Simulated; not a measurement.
Reactions of `[OH][GeH2][OH]`.

Gas-phase electronic energies from the program, PBE0-D4/def2-TZVP geometries. CCSD(T)/CBS is the MP2 limit (def2-TZVPP, def2-QZVPP) plus CCSD(T) − MP2 in def2-TZVPP, frozen cores. This one scheme is used for every species. No spin–orbit coupling; open shells (•) take unrestricted orbitals. For Ge outer-core shells are correlated without core-valence functions, which leaves a few kJ/mol of doubt a bond. Scalar relativity is left out up to krypton. One conformer a species, not always the lowest.

(1) Order these by ΔE at CCSD(T)/CBS, lowest first. (Best estimate.)
A. `[OH][GeH2][OH]` + NH₃ → `[NH2][GeH2][OH]` + H₂O
B. `[OH][GeH2][OH]` + CH₃NH₂ → `C[NH][GeH2][OH]` + H₂O
C. `[OH][GeH2][OH]` + CH₃OH → `C[O][GeH2][OH]` + H₂O
D. `[OH][GeH2][OH]` → H₂ + `[OH][Ge][OH]`
E. `[OH][GeH2][OH]` → `[OH][GeH2]`• + `[OH]`•
F. `[OH][GeH2][OH]` → `[GeH2]` + `OO`

Largest T1 diagnostic: 0.015, for `[OH][Ge][OH]`.

Answers

(1) C (-0.02 eV), B (+0.17 eV), A (+0.28 eV), D (+0.53 eV), E (+4.86 eV), F (+5.95 eV).

Wall times of runs on species here: PBE0-D4/def2-TZVP vibrational analysis (13 runs), 0.15 to 89 s each. They ran on 2 to 4 threads of AMD EPYC 7R13 or Arm Neoverse V1 (where recorded). Some shared hosts; development build.
